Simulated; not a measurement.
Reaction (cleavage of the Si–Sn bond): `O=C[SiH2][SnH2][OH]` + HCl → `O=C[SiH2]Cl` + `[OH][SnH3]`

Isolated molecules relaxed with PBE0-D4/def2-TZVP; ΔE leaves out vibrations. CBS: MP2 limit from def2 TZ/QZ plus the TZ coupled-cluster correction, frozen cores. This one scheme is used for every species. DFT in def2-TZVPP. Elements past krypton have def2 core potentials. For Sn outer-core shells are correlated without core-valence functions, which leaves a few kJ/mol of doubt a bond. Each species was taken in one conformer, which may not be the lowest.

```json
{"level": "PBE0-D4", "ΔE (kJ/mol)": "-51.7", "difference from CCSD(T)/CBS": "3.9"}
{"level": "ωB97M-V", "ΔE (kJ/mol)": "-62.8", "difference from CCSD(T)/CBS": "-7.2"}
{"level": "B2PLYP", "ΔE (kJ/mol)": "-63.9", "difference from CCSD(T)/CBS": "-8.3"}
{"level": "revPBE", "ΔE (kJ/mol)": "-54.8", "difference from CCSD(T)/CBS": "0.8"}
{"level": "r2SCAN", "ΔE (kJ/mol)": "-59.6", "difference from CCSD(T)/CBS": "-4.0"}
{"level": "PBE0", "ΔE (kJ/mol)": "-56.2", "difference from CCSD(T)/CBS": "-0.6"}
{"level": "r2SCANh", "ΔE (kJ/mol)": "-60.6", "difference from CCSD(T)/CBS": "-5.0"}
{"level": "HF/def2-SVP", "ΔE (kJ/mol)": "-73.7", "difference from CCSD(T)/CBS": "-18.1"}
{"level": "SCS-MP2/def2-QZVPP", "ΔE (kJ/mol)": "-66.3", "difference from CCSD(T)/CBS": "-10.7"}
{"level": "CCSD/CBS(def2)", "ΔE (kJ/mol)": "-59.2", "difference from CCSD(T)/CBS": "-3.6"}
{"level": "CCSD(T)/CBS", "ΔE (kJ/mol)": "-55.6", "difference from CCSD(T)/CBS": "0"}
```

Largest T1 diagnostic among the species: 0.015.

In def2-TZVPP, CCSD(T) changes the Hartree–Fock value by +27.2 kJ/mol (the triples alone add +3.6 kJ/mol) and MP2 changes it by +22.0 kJ/mol. At CCSD(T), def2-SVP lies +6.1 kJ/mol from the extrapolated value and def2-TZVPP −1.3 kJ/mol. The D4 term adds +7.6 kJ/mol with B3LYP and +4.5 kJ/mol with PBE0; it sums over pairs of atoms, weighted by their polarisabilities, and B3LYP, whose exchange is more repulsive, gets the larger term.

CCSD(T)/CBS has its own doubt, a few kJ/mol and more with outer-core shells, so smaller differences from it don't rank the levels.

B3LYP here is the variant with VWN-RPA as its local correlation; programs differ in this.

Wall times of runs on species here (2 to 11 atoms): CCSD(T)/def2-SVP single point (4 runs), 0.1 to 9 s each; B97M-V/def2-TZVPP single point (4 runs), 0.7 to 9.5 s each; wB97M-V/def2-TZVPP single point (4 runs), 0.8 to 12 s each; MP2/def2-QZVPP single point (2 runs), 13 to 22 s each; CCSD(T)/def2-TZVPP single point (4 runs), 0.25 s to 4.6 min each; CCSD(T)/def2-QZVPP single point (2 runs), 0.95 s to 1.9 min each. They ran on 2 to 4 threads of Arm Neoverse V1 or Arm Neoverse V2 (where recorded). Some hosts were shared, and the program was a development build.
